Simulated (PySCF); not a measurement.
Atomic charges against the basis set

CH6N2Si2.
Numbering: `[N:1]#[C:2][Si@H:3]([NH2:4])[SiH3:5]` (hydrogens: H6 on Si3; H7, H8 on N4; H9, H10, H11 on Si5)

PBE0 throughout (PySCF), one geometry, spherical d and f functions. One conformer (not necessarily the lowest) at the PBE0-D3(BJ)/def2-SVP geometry, without solvent, vibrations or thermal averaging. Atoms taken as equivalent share a column and are averaged. The first 7 of 8 kinds of atom are listed.

Mulliken charges (e):

| basis | functions | N1 | C2 | Si3 | N4 | Si5 | H6 | H7/H8 |
| --- | --- | --- | --- | --- | --- | --- | --- | --- |
| STO-3G | 39 | -0.215 | -0.150 | +0.648 | -0.583 | +0.356 | -0.103 | +0.179 |
| 6-31G | 65 | -0.298 | -0.122 | +0.774 | -0.996 | +0.239 | -0.078 | +0.347 |
| pcSseg-0 | 65 | -0.397 | -0.243 | +0.935 | -1.034 | +0.054 | +0.012 | +0.338 |
| 6-31G* | 90 | -0.280 | -0.015 | +0.535 | -0.913 | +0.095 | -0.048 | +0.365 |
| def2-SVP | 108 | -0.076 | -0.268 | +0.423 | -0.389 | +0.145 | -0.033 | +0.152 |
| cc-pVDZ | 108 | -0.120 | -0.188 | +0.373 | -0.301 | +0.065 | -0.025 | +0.122 |
| pcSseg-1 | 129 | -0.212 | -0.213 | +0.640 | -0.624 | +0.162 | -0.040 | +0.211 |
| aug-cc-pVDZ | 177 | -0.383 | -0.033 | +0.792 | -0.337 | -1.228 | +0.283 | -0.056 |
| 6-311+G(2d,p) | 187 | -0.238 | -0.224 | +0.810 | -0.779 | +0.086 | -0.044 | +0.239 |
| def2-TZVP | 203 | -0.044 | -0.224 | +0.356 | -0.613 | +0.003 | +0.007 | +0.252 |
| cc-pVTZ | 242 | -0.071 | -0.213 | +0.305 | -0.338 | +0.044 | -0.017 | +0.152 |
| IGLO-III | 253 | -0.323 | -0.028 | +0.591 | -0.637 | +0.589 | -0.159 | +0.205 |

IAO charges (e):

```
        basis  functions      N1      C2     Si3      N4     Si5      H6   H7/H8
       STO-3G         39  -0.167  -0.199  +0.687  -0.683  +0.396  -0.099  +0.202
        6-31G         65  -0.194  -0.167  +0.646  -0.794  +0.164  -0.065  +0.275
     pcSseg-0         65  -0.194  -0.172  +0.661  -0.767  +0.105  -0.064  +0.263
       6-31G*         90  -0.201  -0.184  +0.738  -0.814  +0.263  -0.099  +0.272
     def2-SVP        108  -0.192  -0.189  +0.737  -0.802  +0.268  -0.103  +0.266
      cc-pVDZ        108  -0.195  -0.187  +0.731  -0.809  +0.259  -0.098  +0.270
     pcSseg-1        129  -0.204  -0.186  +0.747  -0.818  +0.272  -0.101  +0.271
  aug-cc-pVDZ        177  -0.210  -0.176  +0.734  -0.838  +0.263  -0.095  +0.280
6-311+G(2d,p)        187  -0.211  -0.183  +0.759  -0.849  +0.284  -0.103  +0.281
    def2-TZVP        203  -0.208  -0.186  +0.769  -0.848  +0.288  -0.106  +0.280
      cc-pVTZ        242  -0.205  -0.185  +0.759  -0.843  +0.275  -0.103  +0.279
     IGLO-III        253  -0.210  -0.184  +0.765  -0.851  +0.287  -0.105  +0.282
```

Hirshfeld charges (e):

| basis | functions | N1 | C2 | Si3 | N4 | Si5 | H6 | H7/H8 |
| --- | --- | --- | --- | --- | --- | --- | --- | --- |
| STO-3G | 39 | -0.191 | -0.096 | +0.428 | -0.306 | +0.265 | -0.072 | +0.097 |
| 6-31G | 65 | -0.195 | -0.064 | +0.336 | -0.308 | +0.202 | -0.057 | +0.126 |
| pcSseg-0 | 65 | -0.195 | -0.071 | +0.354 | -0.307 | +0.215 | -0.062 | +0.123 |
| 6-31G* | 90 | -0.204 | -0.048 | +0.315 | -0.294 | +0.209 | -0.061 | +0.131 |
| def2-SVP | 108 | -0.202 | -0.054 | +0.337 | -0.297 | +0.228 | -0.069 | +0.128 |
| cc-pVDZ | 108 | -0.197 | -0.059 | +0.333 | -0.294 | +0.223 | -0.067 | +0.128 |
| pcSseg-1 | 129 | -0.207 | -0.052 | +0.344 | -0.305 | +0.227 | -0.065 | +0.127 |
| aug-cc-pVDZ | 177 | -0.211 | -0.054 | +0.346 | -0.311 | +0.226 | -0.061 | +0.126 |
| 6-311+G(2d,p) | 187 | -0.213 | -0.054 | +0.342 | -0.306 | +0.230 | -0.061 | +0.127 |
| def2-TZVP | 203 | -0.210 | -0.051 | +0.338 | -0.307 | +0.224 | -0.062 | +0.129 |
| cc-pVTZ | 242 | -0.208 | -0.052 | +0.340 | -0.307 | +0.222 | -0.063 | +0.129 |
| IGLO-III | 253 | -0.216 | -0.052 | +0.345 | -0.309 | +0.226 | -0.061 | +0.127 |

Some averages cover members that differ in this geometry, most widely: H7/H8, Mulliken in aug-cc-pVDZ -0.080 to -0.032 e.

**Question.** Which scheme is steadiest as the basis changes?

**Answer.** Largest range over the bases for any column: Hirshfeld 0.11 e, IAO 0.29 e, Mulliken 1.82 e. Hirshfeld charges move least and Mulliken charges most, counted in e. Without the minimal STO-3G basis the ranges are Hirshfeld 0.04, IAO 0.18, Mulliken 1.82 e.

**Question.** How much do the charges still move between the two largest bases, cc-pVTZ and IGLO-III?

**Answer.** At most, over all atoms: Mulliken 0.545 e, IAO 0.012 e, Hirshfeld 0.008 e.

**Question.** What do the same runs give for the total energy, the frontier levels and the dipole moment?

**Answer.** 
```
        basis  energy (Eh)  HOMO (eV)  LUMO (eV)  μ (D)
       STO-3G    -721.1794      -4.49       4.23   3.16
        6-31G    -729.6394      -7.77      -0.60   3.37
     pcSseg-0    -728.7470      -7.95      -0.88   3.55
       6-31G*    -729.7470      -7.97      -0.76   3.59
     def2-SVP    -729.4937      -8.06      -0.85   3.59
      cc-pVDZ    -729.7921      -7.97      -0.77   3.61
     pcSseg-1    -729.7568      -8.23      -1.02   3.66
  aug-cc-pVDZ    -729.8096      -8.24      -1.18   3.73
6-311+G(2d,p)    -729.8593      -8.29      -1.24   3.73
    def2-TZVP    -729.8734      -8.26      -1.15   3.71
      cc-pVTZ    -729.8721      -8.21      -1.05   3.70
     IGLO-III    -729.8768      -8.28      -1.16   3.75
```

The dipole is fixed by the density alone, so its range of 0.59 D shows that the density itself changes with the basis, not only its division among atoms.

Time and hardware: 12 timed runs behind this (inputs of 11 atoms) took 2.4 to 43 s of wall time each (median 12 s), on one thread (processor not recorded). For example: PBE0/STO-3G NMR shielding, 2.4 s; PBE0/6-31G* NMR shielding, 6.1 s; PBE0/pcSseg-0 NMR shielding, 7.2 s; PBE0/6-311+G(2d,p) NMR shielding, 15 s; PBE0/aug-cc-pVDZ NMR shielding, 28 s; PBE0/cc-pVTZ NMR shielding, 43 s. The times give a sense of scale, and aren't a controlled comparison.
